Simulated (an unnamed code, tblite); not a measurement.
Isomers of Be2S2⁺ (doublet), found by a short tight-binding search and relaxed with PBE0-D4/def2-TZVP in the unnamed code.

The xTB rows come from tblite. Correlated methods freeze 10 core orbitals.

B: At HF/def2-TZVP, CCSD(T)/def2-TZVPP the charge 1 doublet is spin-contaminated (final ⟨S²⟩ up to 0.88, 0.75 for a pure state).

Other spin states were run for one of them alone.

A:

```xyz
4

Be   -0.5699    0.9939    0.8538
Be    1.1723    0.8120   -0.0835
S     0.5769   -0.9933   -0.8603
S    -1.1794   -0.8126    0.0900
```

B:

```xyz
4

Be    0.155    0.615   -0.810
Be   -0.157   -0.616    0.809
S    -0.902    1.171    0.717
S     0.904   -1.171   -0.716
```

Task: Estimate which lies lowest at each level, and how far above it the others are (kcal/mol).

Result: 
```csv
level,A,B
GFN1-xTB,9.3,0.0
GFN2-xTB,0.0,5.2
HF/def2-TZVP,63.9,0.0
HF/def2-TZVPP,63.8,0.0
PBE-D4/def2-TZVP,62.2,0.0
r2SCAN-D4/def2-TZVP,67.1,0.0
PBE0-D4/def2-TZVP,63.0,0.0
B2PLYP/def2-TZVP,62.5,0.0
MP2/def2-TZVPP,58.8,0.0
CCSD/def2-TZVPP,59.7,0.0
CCSD(T)/def2-TZVPP,58.8,0.0
```
Point groups (tolerance 0.1 Å): A C2v, B D2h. Lower isomers may exist.

Run times: 16 timed runs behind this (inputs of 4 atoms) needed up to 14 s of wall time each (median 1.6 s), on 1 to 4 threads of Arm Neoverse V1. The hosts were shared with other jobs. The unnamed code was a development build.
